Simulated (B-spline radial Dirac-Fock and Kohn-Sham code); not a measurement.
Bk³⁺: non-radiative channels of the 3s vacancy

System: berkelium as Bk³⁺, configuration [Rn] 5f8, inside a Watson sphere of charge -3 and radius 1.8 Å (a model of the Madelung potential; inside it an electron's potential energy is raised by 24.0 eV).

Input of the calculation (task.json; shells as n, l, electrons):

```json
{"items": [{
  "Z": 97,
  "q": 3,
  "cfg": [[1, 0, 2], [2, 0, 2], [2, 1, 6], [3, 0, 2], [3, 1, 6], [3, 2, 10], [4, 0, 2], [4, 1, 6], [4, 2, 10], [4, 3, 14], [5, 0, 2], [5, 1, 6], [5, 2, 10], [5, 3, 8], [6, 0, 2], [6, 1, 6]],
  "A": 247,
  "rrms": 5.8153,
  "watson": [-3, 1.8],
  "do": ["binding", "quiet", "decay"],
  "holes": ["K", "L1", "L2", "L3", "M1", "M2", "M3", "M4", "M5", "N1", "N2", "N3", "N4", "N5", "N6", "N7"]
}]}
```

Command: `python xray_run.py task.json out`

Method: independent-particle radiative and Coulomb Auger rates from relativistic LDA hole-state orbitals, with Dirac-Fock energies. Computed with a radial finite-basis atomic code. Kinetic energies are configuration averages from the vacuum level; the two-hole energies are estimated from single-hole states.

| transition | kinetic energy (eV) | width (meV) | share (%) |
| --- | --- | --- | --- |
| M1-M2O2 | 39.92 | 357 | 1.8 |
| M1-M2O3 | 119.4 | 400 | 2.0 |
| M1-M2O4 | 236.7 | 231 | 1.2 |
| M1-M2O5 | 248.9 | 294 | 1.5 |
| M1-M3N3 | 255.9 | 686 | 3.4 |
| M1-M4N1 | 377.8 | 546 | 2.7 |
| M1-M5N1 | 603.8 | 736 | 3.7 |
| M1-M3N5 | 606.5 | 522 | 2.6 |
| M1-M4N3 | 883.3 | 218 | 1.1 |
| M1-M3N6 | 994.3 | 4300 | 21.5 |
| M1-M3N7 | 1010.8 | 5130 | 25.6 |
| M1-M5N3 | 1109.7 | 257 | 1.3 |
| M1-M3O1 | 1124.2 | 235 | 1.2 |
| M1-M3O2 | 1201.9 | 246 | 1.2 |
| M1-M4N5 | 1234.6 | 217 | 1.1 |
| M1-M5N4 | 1402.5 | 253 | 1.3 |
| M1-M5N5 | 1462.0 | 334 | 1.7 |
| M1-M3O6 | 1537.1 | 208 | 1.0 |
| M1-M3O7 | 1538.9 | 241 | 1.2 |
| M1-M4N6 | 1626.2 | 208 | 1.0 |
| M1-M4N7 | 1639.5 | 200 | 1.0 |
| M1-M5N6 | 1849.4 | 257 | 1.3 |
| M1-M5N7 | 1866.9 | 374 | 1.9 |
| M1-N1N5 | 3844.7 | 209 | 1.0 |

Coster-Kronig rates are the weakest part of this model and often come out 1.5 to 2.5 times too large. The listed channels hold 83 % of the non-radiative rate. Summed by principal shells, of 20.0 eV in all: MMN 73.6 %, MMO 15.7 %, MNN 6.5 %, MNO 2.0 %, MMP 1.8 %, MNP 0.2 %.
